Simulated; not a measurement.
The numbers below are computed, except where a source is named.
The plutonium ion Pu50+, 44 electrons, occupied as [Kr] 4d8.

Level of theory: Dirac Kohn-Sham, PBE, spin-unpolarised, spherical densities, finite nucleus; open shells fill j = l - 1/2 first; Fermi nuclear charge, rms radius 5.8948 fm (a radial shooting solver on a logarithmic mesh with Libxc functionals).

Energy parts (eV):
| part | energy |
|---|---|
| total | -759972.23 |
| kinetic | 951017.17 |
| electron-nucleus | -1860501.02 |
| Hartree | 160277.29 |
| exchange-correlation | -10765.67 |

Orbitals (lengths in bohr, moments of r in powers of bohr; r(max) is where P^2 peaks):
[
 {"orbital": "1s1/2", "occ.": "2", "eigenvalue (eV)": "-124341.2", "r(max)": "0.007818", "small-component weight": "1.34e-01"},
 {"orbital": "2s1/2", "occ.": "2", "eigenvalue (eV)": "-25419.45", "r(max)": "0.04699", "small-component weight": "3.17e-02"},
 {"orbital": "2p1/2", "occ.": "2", "eigenvalue (eV)": "-24643.05", "r(max)": "0.03331", "small-component weight": "3.19e-02"},
 {"orbital": "2p3/2", "occ.": "4", "eigenvalue (eV)": "-20381.64", "r(max)": "0.04250", "small-component weight": "2.67e-02"},
 {"orbital": "3s1/2", "occ.": "2", "eigenvalue (eV)": "-8256.253", "r(max)": "0.1323", "small-component weight": "1.11e-02"},
 {"orbital": "3p1/2", "occ.": "2", "eigenvalue (eV)": "-7903.898", "r(max)": "0.1223", "small-component weight": "1.10e-02"},
 {"orbital": "3p3/2", "occ.": "4", "eigenvalue (eV)": "-6897.033", "r(max)": "0.1401", "small-component weight": "9.58e-03"},
 {"orbital": "3d3/2", "occ.": "4", "eigenvalue (eV)": "-6343.295", "r(max)": "0.1076", "small-component weight": "9.42e-03"},
 {"orbital": "3d5/2", "occ.": "6", "eigenvalue (eV)": "-6140.649", "r(max)": "0.1123", "small-component weight": "9.06e-03"},
 {"orbital": "4s1/2", "occ.": "2", "eigenvalue (eV)": "-3675.503", "r(max)": "0.2840", "small-component weight": "4.71e-03"},
 {"orbital": "4p1/2", "occ.": "2", "eigenvalue (eV)": "-3516.589", "r(max)": "0.2784", "small-component weight": "4.63e-03"},
 {"orbital": "4p3/2", "occ.": "4", "eigenvalue (eV)": "-3196.998", "r(max)": "0.3078", "small-component weight": "4.14e-03"},
 {"orbital": "4d3/2", "occ.": "4", "eigenvalue (eV)": "-2950.528", "r(max)": "0.2911", "small-component weight": "3.96e-03"},
 {"orbital": "4d5/2", "occ.": "4", "eigenvalue (eV)": "-2886.652", "r(max)": "0.2989", "small-component weight": "3.85e-03"},
 {"orbital": "5s1/2", "occ.": "0", "eigenvalue (eV)": "-2056.910", "r(max)": "0.5172", "small-component weight": "2.43e-03"},
 {"orbital": "5p1/2", "occ.": "0", "eigenvalue (eV)": "-1980.784", "r(max)": "0.5183", "small-component weight": "2.38e-03"},
 {"orbital": "5p3/2", "occ.": "0", "eigenvalue (eV)": "-1847.463", "r(max)": "0.5597", "small-component weight": "2.19e-03"}
]

The highest occupied level is 4d5/2 at -2886.7 eV. The electron density at the nucleus is 7.239e+06 e/bohr^3.

Run time: the calculation behind this took 0.11 s of wall time on one thread (processor not recorded).
